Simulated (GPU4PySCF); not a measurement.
GPU4PySCF input for Ga2(mu-OMe)2(Me)4 (C6H18Ga2O2), SMILES C[O][Ga]([CH3])[CH3].C[O][Ga]([CH3])[CH3] (of the two monomers; the molecule is their bridged dimer), neutral, multiplicity 1, ωB97X-D3(BJ)/def2-TZVP. The structure is a stationary point at ωB97X-D3(BJ)/def2-TZVP. The isomer is the one that the SMILES or the coordinates give; other isomers of the formula were not compared. Other conformers were not sampled.

```python
import numpy as np
import cupy as cp
from pyscf import gto, lo
from gpu4pyscf import dft
from gpu4pyscf.properties import polarizability, raman as raman_tools
from pyscf.hessian import thermo

mol = gto.M(
    atom='''
    Ga   -0.00000000    0.00000000    1.47169011
    Ga    0.00000000   -0.00000000   -1.47169011
    O    -0.93720159    0.89528101    0.00000000
    C    -1.11285712    2.30140972   -0.00000000
    H    -1.67779892    2.60420703    0.88636663
    H    -1.67779891    2.60420703   -0.88636662
    H    -0.15282679    2.82832879    0.00000000
    C     1.19838654    1.31490525    2.31088203
    H     1.86273835    0.83513344    3.03401698
    H     1.82016286    1.80258064    1.55598174
    H     0.63853315    2.08900628    2.84281525
    C    -1.19838653   -1.31490526    2.31088204
    H    -0.63853314   -2.08900628    2.84281524
    H    -1.86273833   -0.83513345    3.03401699
    H    -1.82016286   -1.80258064    1.55598174
    O     0.93720159   -0.89528101   -0.00000000
    C     1.11285712   -2.30140972    0.00000000
    H     1.67779892   -2.60420703   -0.88636663
    H     0.15282679   -2.82832879   -0.00000000
    H     1.67779891   -2.60420703    0.88636662
    C     1.19838653    1.31490526   -2.31088204
    H     1.86273833    0.83513345   -3.03401699
    H     0.63853314    2.08900628   -2.84281524
    H     1.82016286    1.80258064   -1.55598174
    C    -1.19838654   -1.31490525   -2.31088203
    H    -0.63853315   -2.08900628   -2.84281525
    H    -1.82016286   -1.80258064   -1.55598174
    H    -1.86273835   -0.83513344   -3.03401698
    ''',
    basis='def2-TZVP',
    charge=0,
    spin=0,
    max_memory=12000,
    verbose=3,
)
mf = dft.RKS(mol, xc='wb97x-d3bj').density_fit(auxbasis='def2-universal-jkfit')
mf.grids.atom_grid = (99, 590)
mf.conv_tol = 1e-11
mf.max_cycle = 100
mf.kernel()
# [left out here: the lines that compute and print the analytic Hessian (its translational invariance restored by hand, since the grid's response is missing), thermochemistry and intensities]
```

Output:

```
converged SCF energy = -4240.02070804542

WARN: DFTD3 does not support analytical Hessian, using finite difference


WARN: Mole.unit (angstrom) is changed to Bohr

temperature 298.1500 [K]
pressure 101325.00 [Pa]
Rotational constants [GHz] 1.05250 0.62532 0.52952
Symmetry number 2
Zero-point energy (ZPE) 0.23077 [Eh]   605887.413 [J/mol]
                           tot       elec      trans        rot        vib
Entropy [J/mol/K]       596.192      0.000    178.176    124.781    293.234
Cv [J/mol/K]            265.091      0.000     12.472     12.472    240.147
Cp [J/mol/K]            273.405      0.000     20.786     12.472    240.147
Internal energy [J/mol]                      3718.434   3718.434 648820.822
Internal energy [Eh]   -4239.77075  -4240.02071
Enthalpy [J/mol]                             6197.391   3718.434 648820.822
Enthalpy [Eh]          -4239.76981
Gibbs free energy [J/mol]                  -46925.786 -33485.074 561392.980
Gibbs free energy [Eh] -4239.83751
mode   freq/cm-1   IR/(km/mol)
   1       18.28         0.677
   2       88.11         0.014
   3       92.23         0.000
   4       94.93         0.012
   5       95.79         0.000
   6       99.86         0.648
   7      106.12         0.000
   8      109.33         0.250
   9      113.02         0.332
  10      114.40         0.000
  11      123.89         0.000
  12      130.63         0.000
  13      143.39        11.125
  14      149.82         6.054
  15      149.86         0.000
  16      164.69         0.008
  17      189.27         0.000
  18      207.71         0.000
  19      235.59         0.000
  20      275.32        27.808
  21      388.78        66.947
  22      425.07         0.000
  23      442.99         0.000
  24      518.25       259.591
  25      553.28        17.261
  26      559.05         0.000
  27      607.62         0.000
  28      611.07        68.069
  29      683.77         0.095
  30      685.46         0.000
  31      686.26         0.000
  32      701.16        59.930
  33      736.59         0.000
  34      749.85       117.601
  35      758.67       112.951
  36      767.53         0.000
  37     1108.35       386.303
  38     1133.92         0.000
  39     1192.74         6.214
  40     1193.05         0.000
  41     1212.28         0.000
  42     1213.32         5.003
  43     1249.98         0.000
  44     1250.82        26.216
  45     1253.30        63.159
  46     1254.07         0.000
  47     1463.36         2.474
  48     1465.69         0.000
  49     1466.39         0.000
  50     1469.44         0.049
  51     1469.91         5.275
  52     1471.53         0.000
  53     1472.81         0.000
  54     1473.61         4.372
  55     1494.34         5.747
  56     1495.80         0.000
  57     1509.56         0.000
  58     1509.69        12.394
  59     1509.87        22.475
  60     1510.08         0.000
  61     3037.71       108.306
  62     3038.62         0.008
  63     3058.40         0.032
  64     3058.46        44.352
  65     3059.66         8.685
  66     3060.01         0.000
  67     3107.79         0.004
  68     3107.88        63.107
  69     3115.92         0.000
  70     3116.11        57.442
  71     3136.19         1.395
  72     3136.29         0.000
  73     3136.81         0.000
  74     3137.01        62.545
  75     3141.47         0.000
  76     3141.91        65.794
  77     3142.19        11.086
  78     3142.51         0.000
max |gradient| / (hartree/bohr): 2.7423833026081652e-05
APT charges: [ 1.5345e+00  1.5345e+00 -1.1480e+00  4.6680e-01 -3.1100e-02 -3.1100e-02
 -2.9300e-02 -3.6110e-01 -1.4000e-03 -9.3000e-03 -8.8000e-03 -3.6110e-01
 -8.8000e-03 -1.4000e-03 -9.3000e-03 -1.1480e+00  4.6680e-01 -3.1100e-02
 -2.9300e-02 -3.1100e-02 -3.6110e-01 -1.4000e-03 -8.8000e-03 -9.3000e-03
 -3.6110e-01 -8.8000e-03 -9.3000e-03 -1.4000e-03]
```

The run converged.
